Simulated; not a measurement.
Pd+, configuration [Ar] 3d10 4s1.5 4p6 4d9.5 (fractional occupations, a model configuration).

Calculated with a radial shooting solver on a logarithmic mesh with Libxc functionals: Dirac Kohn-Sham, RPBE, spin-unpolarised, spherical densities, point nucleus; open shells fill j = l - 1/2 first.

Energy parts (eV):
part                       energy
total                 -137292.561
kinetic                143401.484
electron-nucleus      -332253.450
Hartree                 55481.455
exchange-correlation    -3922.050

Orbitals (lengths in bohr, moments of r in powers of bohr):
| orbital | occ. | eigenvalue (eV) | <r> | <r^4> | <r^2> |
|---|---|---|---|---|---|
| 1s1/2 | 2 | -24167.80 | 0.03185 | 4.881e-06 | 0.001371 |
| 2s1/2 | 2 | -3538.685 | 0.1380 | 0.0008732 | 0.02250 |
| 2p1/2 | 2 | -3282.781 | 0.1171 | 0.0005711 | 0.01685 |
| 2p3/2 | 4 | -3123.385 | 0.1221 | 0.0006544 | 0.01818 |
| 3s1/2 | 2 | -648.7204 | 0.3789 | 0.04153 | 0.1644 |
| 3p1/2 | 2 | -547.7756 | 0.3711 | 0.04148 | 0.1602 |
| 3p3/2 | 4 | -519.9856 | 0.3819 | 0.04626 | 0.1694 |
| 3d3/2 | 4 | -341.4721 | 0.3555 | 0.04292 | 0.1509 |
| 3d5/2 | 6 | -335.9312 | 0.3589 | 0.04443 | 0.1537 |
| 4s1/2 | 1.5 | -97.4241 | 0.9439 | 1.540 | 1.010 |
| 4p1/2 | 2 | -66.2095 | 1.016 | 2.224 | 1.185 |
| 4p3/2 | 4 | -61.7374 | 1.047 | 2.518 | 1.258 |
| 4d3/2 | 4 | -15.2909 | 1.430 | 13.14 | 2.499 |
| 4d5/2 | 5.5 | -14.7992 | 1.451 | 14.06 | 2.578 |
| 5s1/2 | 0 | -10.9803 | 2.922 | 150.7 | 9.737 |
| 5p1/2 | 0 | -6.4471 | 3.742 | 415.7 | 16.02 |
| 5p3/2 | 0 | -6.2157 | 3.848 | 460.9 | 16.91 |

The highest occupied level is 4d5/2 at -14.799 eV. Summed over all electrons, <r^2> = 36.10 bohr^2, which gives a Langevin (diamagnetic) susceptibility term of -28.6 x 10^-6 cm^3/mol.

Cost: the run behind this took 0.15 s of wall time on one thread (processor not recorded).
